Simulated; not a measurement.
```yaml
crystal:
  periodic: [false, false, false]
  atoms:
    - {symbol: C, position_ang: [1.646621, -1.959810, -0.630262]}
    - {symbol: C, position_ang: [0.917669, -0.726192, -0.251968]}
    - {symbol: C, position_ang: [-0.452515, -0.692621, -0.038951]}
    - {symbol: C, position_ang: [-1.061413, 0.540225, 0.143458]}
    - {symbol: C, position_ang: [-2.531813, 0.713826, 0.206819]}
    - {symbol: O, position_ang: [-0.380279, 1.622582, 0.242073]}
    - {symbol: B, position_ang: [1.101007, 1.595758, 0.407332]}
    - {symbol: Cl, position_ang: [1.464351, 1.601186, 2.208495]}
    - {symbol: Cl, position_ang: [1.815853, 2.994472, -0.494758]}
    - {symbol: O, position_ang: [1.641892, 0.328575, -0.161867]}
    - {symbol: H, position_ang: [2.214608, -1.777659, -1.545260]}
    - {symbol: H, position_ang: [0.974489, -2.803540, -0.771121]}
    - {symbol: H, position_ang: [2.370952, -2.193561, 0.154690]}
    - {symbol: H, position_ang: [-1.044312, -1.590144, -0.126607]}
    - {symbol: H, position_ang: [-3.060823, -0.219303, 0.025138]}
    - {symbol: H, position_ang: [-2.838992, 1.466618, -0.522420]}
    - {symbol: H, position_ang: [-2.796294, 1.099288, 1.195408]}
basis:
  gaussian: {orbitals: cc-pVTZ-DK}
magnetization: {spin_polarized: true, initial_magnetization: 1}
hamiltonian: {xc: {name: r2SCAN0}}
```

```sh
$ dft run in.yaml --threads 5 --pin off --events-out ev --progress --plain --max-ram 66560MiB --backend cuda --devices 0, --max-vram 37GiB
```

Shortened log:

```
Error: a molecule whose nuclei and cores have a total charge of 92 cannot have a net charge of 0 together with 1 unpaired electrons
```

Question: What is wrong with this run?

Answer: The number of unpaired electrons doesn't fit the electron count. The program refused the input.
